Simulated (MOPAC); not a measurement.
MOPAC input (AM1):

```
AM1 PRECISE GNORM=0.05 LET XYZ CHARGE=1 GEO-OK AUX(PRECISION=9) THREADS=1
H5FN

N     0.31261500 1    1.25451100 1   -0.39641500 1
H     0.18725900 1    0.25330700 1   -0.16296100 1
H    -0.50712000 1    1.58855500 1   -0.90975800 1
H     1.14800800 1    1.37990100 1   -0.97317100 1
F    -0.35123800 1   -1.28732500 1    0.42712000 1
H    -0.26783100 1   -2.21185700 1    0.50966500 1
H     0.41252300 1    1.79444500 1    0.46704500 1
```

Output:

```
 *******************************************************************************
 **                                                                           **
 **                              MOPAC v23.2.5                                **
 **                                                                           **
 *******************************************************************************
 ** MOPAC's Digital Object Identifier: https://doi.org/10.5281/zenodo.6511958 **
 **                                                                           **
 ** Please cite the open-source release paper for use of this MOPAC version:  **
 ** J. E. Moussa and J. J. P. Stewart (2026)                                  **
 ** MOPAC: An open-source semiempirical molecular orbital program             **
 ** J. Open Source Softw., 11(119), 8025, https://doi.org/10.21105/joss.08025 **
 *******************************************************************************

                              AM1 CALCULATION RESULTS

 *******************************************************************************
 *  AM1        - The AM1 Hamiltonian to be used
 *  GEO-OK     - OVERRIDE INTERATOMIC DISTANCE AND OTHER SAFETY CHECKS
 *
 *
 *
 *                 CHARGE ON SYSTEM = +1
 *
 *
 *
 *  LET        - OVERRIDE SOME SAFETY CHECKS
 *  PRECISE    - TIGHTER CRITERIA TO BE USED
 *  XYZ        - CARTESIAN COORDINATE SYSTEM TO BE USED
 *  GNORM      - EXIT WHEN GRADIENT NORM DROPS BELOW 0.050
 *  AUX        - OUTPUT AUXILIARY INFORMATION
 *******************************************************************************
AM1 PRECISE GNORM=0.05 LET XYZ CHARGE=1 GEO-OK AUX(PRECISION=9) THREADS=1
 H5FN

   ATOM   CHEMICAL          X               Y               Z
  NUMBER   SYMBOL      (ANGSTROMS)     (ANGSTROMS)     (ANGSTROMS)

     1       N          0.31261500  *   1.25451100  *  -0.39641500  *
     2       H          0.18725900  *   0.25330700  *  -0.16296100  *
     3       H         -0.50712000  *   1.58855500  *  -0.90975800  *
     4       H          1.14800800  *   1.37990100  *  -0.97317100  *
     5       F         -0.35123800  *  -1.28732500  *   0.42712000  *
     6       H         -0.26783100  *  -2.21185700  *   0.50966500  *
     7       H          0.41252300  *   1.79444500  *   0.46704500  *

          CARTESIAN COORDINATES

    NO.       ATOM           X           Y           Z

     1         N          0.3126      1.2545     -0.3964
     2         H          0.1873      0.2533     -0.1630
     3         H         -0.5071      1.5886     -0.9098
     4         H          1.1480      1.3799     -0.9732
     5         F         -0.3512     -1.2873      0.4271
     6         H         -0.2678     -2.2119      0.5097
     7         H          0.4125      1.7944      0.4670

  H: (AM1): M.J.S. DEWAR ET AL, J. AM. CHEM. SOC. 107 3902-3909 (1985)
  N: (AM1): M.J.S. DEWAR ET AL, J. AM. CHEM. SOC. 107 3902-3909 (1985)
  F: (AM1): M.J.S. DEWAR AND E. G. ZOEBISCH, THEOCHEM, 180, 1 (1988).

           Empirical Formula: H5 N F  =     7 atoms

      MOLECULAR POINT GROUP   :   Cs

      RHF CALCULATION, NO. OF DOUBLY OCCUPIED LEVELS = 8

          Geometry optimization using EF

          DIAGONAL MATRIX USED AS START HESSIAN

 CYCLE:     1  GRAD.:   173.053 HEAT:  72.40181
 CYCLE:     2  GRAD.:   585.850 HEAT:  92.23398
 CYCLE:     3  GRAD.:   101.657 HEAT:  66.83081
 CYCLE:     4  GRAD.:   190.620 HEAT:  75.21607
 CYCLE:     5  GRAD.:    51.433 HEAT:  65.59585
 CYCLE:     6  GRAD.:   419.083 HEAT:  98.73699
 CYCLE:     7  GRAD.:    17.914 HEAT:  64.79784
 CYCLE:     8  GRAD.:    64.950 HEAT:  65.87271
 CYCLE:     9  GRAD.:     4.689 HEAT:  64.61654
 CYCLE:    10  GRAD.:     3.072 HEAT:  64.58437
 CYCLE:    11  GRAD.:     7.571 HEAT:  64.52411
 CYCLE:    12  GRAD.:    26.350 HEAT:  64.57380
 CYCLE:    13  GRAD.:    20.206 HEAT:  64.48775
 CYCLE:    14  GRAD.:    20.827 HEAT:  64.54077
 CYCLE:    15  GRAD.:     2.559 HEAT:  64.42988
 CYCLE:    16  GRAD.:    12.628 HEAT:  64.42768
 CYCLE:    17  GRAD.:     3.046 HEAT:  64.40962
 CYCLE:    18  GRAD.:     2.152 HEAT:  64.40059
 CYCLE:    19  GRAD.:    18.490 HEAT:  64.43786
 CYCLE:    20  GRAD.:     3.474 HEAT:  64.38259
 CYCLE:    21  GRAD.:     1.348 HEAT:  64.37803
 CYCLE:    22  GRAD.:     6.149 HEAT:  64.38179
 CYCLE:    23  GRAD.:     0.189 HEAT:  64.37532
 CYCLE:    24  GRAD.:     0.317 HEAT:  64.37497
 CYCLE:    25  GRAD.:     0.425 HEAT:  64.37484
 CYCLE:    26  GRAD.:     0.143 HEAT:  64.37479
 CYCLE:    27  GRAD.:     0.311 HEAT:  64.37479
 CYCLE:    28  GRAD.:     0.083 HEAT:  64.37478
 CYCLE:    29  GRAD.:     0.024 HEAT:  64.37477

     GRADIENT =  0.02419 IS LESS THAN CUTOFF =  0.05000

 -------------------------------------------------------------------------------
 AM1 PRECISE GNORM=0.05 LET XYZ CHARGE=1 GEO-OK AUX(PRECISION=9) THREADS=1
 H5FN

     GEOMETRY OPTIMISED USING EIGENVECTOR FOLLOWING (EF).
     SCF FIELD WAS ACHIEVED

                              AM1 CALCULATION
                                                       MOPAC v23.2.5 Linux

          FINAL HEAT OF FORMATION =         64.37477 KCAL/MOL =     269.34405 KJ/MOL

          COSMO AREA              =         77.78 SQUARE ANGSTROMS
          COSMO VOLUME            =         53.66 CUBIC ANGSTROMS

          GRADIENT NORM           =          0.02419          =       0.00914 PER ATOM
          IONIZATION POTENTIAL    =         18.885331 EV
          HOMO LUMO ENERGIES (EV) =        -18.885 -4.215
          NO. OF FILLED LEVELS    =          8
          MOLECULAR WEIGHT        =         38.0446         POINT GROUP:  C1

          MOLECULAR DIMENSIONS (Angstroms)

            Atom       Atom       Distance
            H     6    H     4     4.26690
            H     7    H     3     1.67066
            H     4    H     3     1.36687

          SCF CALCULATIONS        =         30

   ATOM   CHEMICAL          X               Y               Z
  NUMBER   SYMBOL      (ANGSTROMS)     (ANGSTROMS)     (ANGSTROMS)

     1       N          0.31726476  *   1.30813940  *  -0.40753889  *
     2       H          0.19460740  *   0.30552222  *  -0.17564714  *
     3       H         -0.50262903  *   1.63960222  *  -0.92173136  *
     4       H          1.15372291  *   1.42659883  *  -0.98401118  *
     5       F         -0.31314676  *  -1.38994484  *   0.41702100  *
     6       H         -0.47383770  *  -2.16756187  *   0.64065264  *
     7       H          0.41826487  *   1.84580492  *   0.45687112  *

                             CARTESIAN COORDINATES

   1    N        0.317264758     1.308139398    -0.407538889
   2    H        0.194607403     0.305522219    -0.175647142
   3    H       -0.502629027     1.639602224    -0.921731358
   4    H        1.153722914     1.426598829    -0.984011182
   5    F       -0.313146764    -1.389944844     0.417020999
   6    H       -0.473837697    -2.167561869     0.640652645
   7    H        0.418264873     1.845804917     0.456871120

           Empirical Formula: H5 N F  =     7 atoms

      MOLECULAR POINT GROUP   :   C1

                  EIGENVALUES
 -54.46576 -42.57554 -24.44952 -24.25317 -24.24463 -21.77956 -18.88600 -18.88533
  -4.21549  -2.18386  -2.18083  -2.01860   2.60669

              NET ATOMIC CHARGES AND DIPOLE CONTRIBUTIONS

  ATOM NO.   TYPE          CHARGE      No. of ELECS.   s-Pop       p-Pop
    1          N          -0.109468        5.1095     1.42038     3.68909
    2          H           0.297489        0.7025     0.70251
    3          H           0.264595        0.7354     0.73541
    4          H           0.263908        0.7361     0.73609
    5          F          -0.318927        7.3189     1.85272     5.46621
    6          H           0.337808        0.6622     0.66219
    7          H           0.264597        0.7354     0.73540
 DIPOLE           X         Y         Z       TOTAL
 POINT-CHG.     1.267     5.231    -1.629     5.624
 HYBRID        -0.100    -0.466     0.137     0.496
 SUM            1.167     4.766    -1.492     5.128

          ATOMIC ORBITAL ELECTRON POPULATIONS

     Atom    s        px        py        pz
    1  N   1.42038   1.21593   1.25527   1.21788
    2  H   0.70251
    3  H   0.73541
    4  H   0.73609
    5  F   1.85272   1.97904   1.52690   1.96026
    6  H   0.66219
    7  H   0.73540

 **********************
 *                    *
 * JOB ENDED NORMALLY *
 *                    *
 **********************

 == MOPAC DONE ==
```

The dipole moment of an ion depends on the origin.

The geometry given is a B3LYP-D3(BJ)/def2-TZVP minimum.
